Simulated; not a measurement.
Born–Oppenheimer molecular dynamics of H$_{6}$O$_{2}$Si$_{2}$Te (11 atoms, charge 0, multiplicity 1). It starts at the highest image of a converged band. Of that band: Neighbouring images differ by up to 1.6 eV, so the band resolves the path poorly. A vibrational analysis at the climbing image gives one clearly imaginary mode, 1300i cm⁻¹: a first-order saddle point.

All numbers below come from RKS LDA/def2-SVP.

```yaml
ensemble: NVE (velocity Verlet)
time_step: 0.5 fs
steps_asked: 200
starting_velocities_drawn_for: 100 K
seed: 9037
```

Frames 0.5 fs apart, positions in Å, forces in eV/Å.

Velocities at 75.0 fs (Å/ps):

```
O -0.67 2.04 4.88
Si -5.58 6.24 -3.38
O 4.32 5.10 5.14
Si 0.64 -0.40 0.19
Te 0.27 -0.61 0.16
H -11.84 -44.37 -36.47
H 54.37 -161.60 -64.48
H 2.48 -11.92 2.24
H 2.20 4.08 18.02
H 2.32 7.46 12.15
H -4.71 8.13 -21.43
```

```xyz
11
Properties=species:S:1:pos:R:3:forces:R:3 time_fs=75.0 energy_less_start_eV=-2.072 T=1879
O -0.931 1.587 0.062 -0.89 0.73 1.54
Si -0.226 0.614 -1.020 1.15 -0.56 -1.98
O -1.301 -0.543 -1.523 -0.60 -0.14 0.27
Si 1.537 -0.545 0.157 -0.48 0.44 -0.56
Te 0.320 -0.790 2.354 -0.25 -0.38 -0.28
H -1.228 1.235 0.957 0.69 0.19 -0.95
H 0.006 1.462 -2.390 0.19 -0.46 1.59
H -2.157 -0.059 -1.507 -0.09 -0.44 -0.21
H 2.579 0.520 0.300 0.25 0.04 0.30
H 2.224 -1.842 -0.255 -0.26 0.25 -0.01
H -0.711 -1.882 1.522 0.27 0.34 0.29
11
Properties=species:S:1:pos:R:3:forces:R:3 time_fs=75.5 energy_less_start_eV=-2.067 T=1875
O -0.931 1.588 0.064 -0.74 0.84 1.07
Si -0.228 0.617 -1.022 1.34 -0.80 -1.91
O -1.299 -0.541 -1.520 -0.60 -0.30 0.28
Si 1.538 -0.546 0.157 -0.49 0.58 -0.52
Te 0.320 -0.790 2.354 -0.28 -0.42 -0.30
H -1.233 1.213 0.938 0.57 0.11 -0.56
H 0.034 1.381 -2.420 0.16 -0.17 1.58
H -2.156 -0.066 -1.506 -0.23 -0.38 -0.21
H 2.580 0.522 0.310 0.21 0.00 0.29
H 2.225 -1.838 -0.249 -0.22 0.18 -0.04
H -0.713 -1.878 1.512 0.29 0.36 0.32
11
Properties=species:S:1:pos:R:3:forces:R:3 time_fs=76.0 energy_less_start_eV=-2.039 T=1851
O -0.932 1.590 0.067 -0.57 1.00 0.55
Si -0.231 0.620 -1.024 1.53 -1.02 -1.81
O -1.297 -0.538 -1.518 -0.61 -0.47 0.29
Si 1.538 -0.546 0.157 -0.51 0.72 -0.47
Te 0.320 -0.790 2.354 -0.31 -0.44 -0.32
H -1.237 1.191 0.917 0.43 -0.02 -0.12
H 0.061 1.299 -2.447 0.13 0.11 1.55
H -2.155 -0.073 -1.506 -0.37 -0.32 -0.21
H 2.582 0.524 0.320 0.17 -0.04 0.27
H 2.226 -1.833 -0.243 -0.18 0.11 -0.07
H -0.715 -1.872 1.502 0.30 0.37 0.35
11
Properties=species:S:1:pos:R:3:forces:R:3 time_fs=76.5 energy_less_start_eV=-1.987 T=1807
O -0.932 1.591 0.070 -0.38 1.17 0.03
Si -0.234 0.623 -1.026 1.70 -1.22 -1.71
O -1.295 -0.536 -1.515 -0.64 -0.62 0.29
Si 1.538 -0.546 0.157 -0.52 0.87 -0.41
Te 0.321 -0.791 2.354 -0.33 -0.45 -0.33
H -1.240 1.169 0.896 0.26 -0.18 0.33
H 0.089 1.218 -2.470 0.11 0.38 1.49
H -2.155 -0.081 -1.506 -0.49 -0.26 -0.20
H 2.584 0.526 0.331 0.13 -0.09 0.25
H 2.225 -1.829 -0.237 -0.14 0.03 -0.10
H -0.715 -1.866 1.493 0.30 0.37 0.36
11
Properties=species:S:1:pos:R:3:forces:R:3 time_fs=77.0 energy_less_start_eV=-1.916 T=1746
O -0.933 1.593 0.073 -0.20 1.35 -0.44
Si -0.236 0.626 -1.028 1.87 -1.40 -1.59
O -1.293 -0.534 -1.512 -0.70 -0.75 0.30
Si 1.538 -0.546 0.157 -0.54 1.03 -0.34
Te 0.321 -0.791 2.354 -0.33 -0.45 -0.33
H -1.242 1.147 0.876 0.11 -0.34 0.72
H 0.118 1.137 -2.489 0.09 0.63 1.43
H -2.157 -0.090 -1.506 -0.58 -0.23 -0.20
H 2.587 0.528 0.342 0.09 -0.14 0.22
H 2.225 -1.824 -0.232 -0.09 -0.05 -0.13
H -0.715 -1.859 1.486 0.29 0.35 0.36
11
Properties=species:S:1:pos:R:3:forces:R:3 time_fs=77.5 energy_less_start_eV=-1.831 T=1673
O -0.934 1.594 0.075 -0.06 1.48 -0.79
Si -0.238 0.629 -1.031 2.03 -1.54 -1.48
O -1.291 -0.531 -1.510 -0.81 -0.85 0.30
Si 1.538 -0.546 0.157 -0.55 1.18 -0.28
Te 0.321 -0.791 2.354 -0.33 -0.44 -0.32
H -1.244 1.124 0.857 -0.01 -0.47 0.99
H 0.146 1.058 -2.505 0.08 0.85 1.36
H -2.160 -0.099 -1.508 -0.62 -0.22 -0.19
H 2.590 0.529 0.354 0.04 -0.18 0.20
H 2.224 -1.819 -0.226 -0.04 -0.14 -0.16
H -0.715 -1.851 1.478 0.26 0.33 0.36
11
Properties=species:S:1:pos:R:3:forces:R:3 time_fs=78.0 energy_less_start_eV=-1.738 T=1594
O -0.935 1.596 0.078 0.03 1.53 -0.97
Si -0.240 0.631 -1.033 2.18 -1.66 -1.36
O -1.290 -0.529 -1.507 -0.97 -0.92 0.30
Si 1.538 -0.546 0.157 -0.56 1.32 -0.21
Te 0.321 -0.792 2.354 -0.31 -0.42 -0.31
H -1.246 1.100 0.841 -0.06 -0.53 1.11
H 0.175 0.981 -2.517 0.06 1.06 1.29
H -2.164 -0.109 -1.509 -0.59 -0.23 -0.18
H 2.593 0.530 0.366 0.00 -0.23 0.17
H 2.224 -1.815 -0.222 0.01 -0.22 -0.19
H -0.713 -1.842 1.472 0.23 0.30 0.35
11
Properties=species:S:1:pos:R:3:forces:R:3 time_fs=78.5 energy_less_start_eV=-1.642 T=1511
O -0.935 1.598 0.080 0.04 1.47 -0.98
Si -0.242 0.634 -1.036 2.31 -1.75 -1.25
O -1.288 -0.527 -1.504 -1.18 -0.96 0.29
Si 1.539 -0.545 0.157 -0.57 1.44 -0.14
Te 0.321 -0.792 2.354 -0.29 -0.39 -0.28
H -1.248 1.075 0.828 -0.04 -0.48 1.05
H 0.204 0.906 -2.527 0.04 1.23 1.22
H -2.170 -0.120 -1.511 -0.51 -0.26 -0.16
H 2.596 0.531 0.379 -0.04 -0.27 0.14
H 2.223 -1.811 -0.217 0.05 -0.29 -0.22
H -0.711 -1.833 1.467 0.19 0.25 0.33
11
Properties=species:S:1:pos:R:3:forces:R:3 time_fs=79.0 energy_less_start_eV=-1.543 T=1426
O -0.936 1.601 0.083 -0.01 1.30 -0.85
Si -0.244 0.636 -1.038 2.44 -1.82 -1.14
O -1.287 -0.526 -1.501 -1.42 -0.98 0.28
Si 1.539 -0.545 0.157 -0.57 1.54 -0.08
Te 0.321 -0.792 2.354 -0.27 -0.35 -0.25
H -1.250 1.048 0.817 0.04 -0.33 0.85
H 0.233 0.835 -2.533 0.02 1.39 1.16
H -2.177 -0.131 -1.514 -0.38 -0.31 -0.14
H 2.599 0.530 0.392 -0.08 -0.30 0.12
H 2.222 -1.808 -0.213 0.08 -0.34 -0.24
H -0.709 -1.823 1.462 0.14 0.20 0.30
11
Properties=species:S:1:pos:R:3:forces:R:3 time_fs=79.5 energy_less_start_eV=-1.442 T=1339
O -0.937 1.603 0.085 -0.10 1.02 -0.64
Si -0.245 0.638 -1.041 2.55 -1.87 -1.04
O -1.286 -0.524 -1.498 -1.68 -0.98 0.26
Si 1.538 -0.544 0.157 -0.57 1.62 -0.02
Te 0.321 -0.793 2.354 -0.23 -0.30 -0.20
H -1.252 1.021 0.808 0.17 -0.08 0.57
H 0.262 0.766 -2.537 0.00 1.52 1.10
H -2.185 -0.142 -1.516 -0.22 -0.36 -0.12
H 2.601 0.530 0.405 -0.11 -0.33 0.09
H 2.222 -1.806 -0.210 0.11 -0.39 -0.25
H -0.706 -1.812 1.458 0.08 0.14 0.26
11
Properties=species:S:1:pos:R:3:forces:R:3 time_fs=80.0 energy_less_start_eV=-1.336 T=1248
O -0.937 1.606 0.087 -0.20 0.69 -0.40
Si -0.246 0.640 -1.044 2.64 -1.90 -0.93
O -1.285 -0.522 -1.495 -1.94 -0.98 0.23
Si 1.538 -0.544 0.157 -0.57 1.67 0.03
Te 0.321 -0.793 2.354 -0.19 -0.24 -0.16
H -1.253 0.994 0.800 0.32 0.21 0.26
H 0.291 0.702 -2.538 -0.03 1.64 1.05
H -2.193 -0.155 -1.519 -0.04 -0.41 -0.10
H 2.603 0.528 0.419 -0.13 -0.35 0.06
H 2.222 -1.804 -0.207 0.12 -0.41 -0.26
H -0.703 -1.802 1.455 0.02 0.07 0.22
11
Properties=species:S:1:pos:R:3:forces:R:3 time_fs=80.5 energy_less_start_eV=-1.227 T=1154
O -0.938 1.609 0.089 -0.29 0.34 -0.18
Si -0.247 0.642 -1.047 2.72 -1.92 -0.82
O -1.284 -0.521 -1.492 -2.18 -0.98 0.20
Si 1.538 -0.543 0.156 -0.56 1.69 0.08
Te 0.321 -0.794 2.354 -0.15 -0.18 -0.11
H -1.254 0.967 0.793 0.46 0.52 -0.03
H 0.320 0.641 -2.537 -0.06 1.74 1.00
H -2.202 -0.169 -1.522 0.13 -0.44 -0.07
H 2.606 0.525 0.432 -0.14 -0.36 0.04
H 2.222 -1.804 -0.205 0.13 -0.41 -0.27
H -0.700 -1.791 1.453 -0.05 0.00 0.17
```

Of the whole run (100 fs, mean temperature of the second half 1104 K): The conserved energy stayed within 0.26 meV per atom of its start (net change -0.069 meV per atom), so the integration is sound. The system heated up, since it started high on the potential surface and ran downhill. A run of 0.1 ps of so small a system gives no equilibrium averages. The orbitals stay closed-shell, which can raise the energy where a bond breaks towards radicals; this wasn't checked here.

Time of the run: 5.4 min on 2 threads of Arm Neoverse V1, on a shared host, peak memory 0.17 GiB.
